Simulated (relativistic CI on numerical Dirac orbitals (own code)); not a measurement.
Md LX: sensitivity of the levels to the model

Base calculation: Dirac-Coulomb-Breit CI, orbitals from a KLI potential per configuration, QED by a radiative potential, unscaled Slater integrals.

CI space (outside the closed core [Ar] 3d10): 4s2 4p6 4d6, 4s2 4p6 4d5 4f, 4s2 4p5 4d7, 4s2 4p4 4d8, 4s 4p6 4d7, 4s 4p6 4d6 4f, 4p6 4d8, 4s2 4p6 4d5 5s, 4s 4p5 4d8, 4s2 4p6 4d5 5d, 4s2 4p4 4d7 5s, 4s2 4p6 4d4 5s2, 4s2 4p6 4d5 6s, 4s 4p6 4d6 5s, 4p6 4d7 5s, 4s 4p6 4d5 5s2. Levels of other configurations are missing.

Variants: (1) P86 correlation estimate; (2) configuration mixing switched off. Shifts of the energy above 4s2 4p6 4d6 3F_4, in cm⁻¹, for the lowest level and the first level of each name with at least 55 % of one term (blank where a level changes its place among those of its configuration and J or its character, or is not in the variant):

```csv
Level,Base,Δ(1),Δ(2)
4s2 4p6 4d6 3F_4,0,0,0
4s2 4p6 4d6 3P_0,133841,+6,+10562
4s2 4p6 4d6 3G_5,752303,-3,-5062
4s2 4p6 4d6 3H_6,756263,-4,-7000
4s2 4p6 4d6 3P_1,861156,+1,+4113
4s2 4p6 4d6 3F_3,870052,+1,+3024
4s2 4p6 4d6 5D_2,1431768,-3,-2479
4s2 4p6 4d6 5D_0,1442800,-2,-1435
4s2 4p6 4d6 3H_5,1490872,-4,-6230
4s2 4p6 4d6 1I_6,1511359,-5,-7932
4s2 4p6 4d6 1S_0,1798714,+5,+11846
4s2 4p5 4d7 3P°_0,2939288,+1876,+15699
```

At this charge energies of transitions that change n are usually good to better than 1 %, and those within a shell (Δn = 0) to a few per cent.

Ionisation energy from the two ground configurations alone: base 3845.34 eV; P86 correlation estimate 3847.63 eV. The NIST ASD value (theoretical) is 3845 eV.

LS names give the leading component of a level, which can be under half, so a name can repeat, a term be missing and a line seem to break the LS rules.

Timing: 3 timed runs behind this took 1.7 to 1.8 s of wall time each, on one thread (processor not recorded).
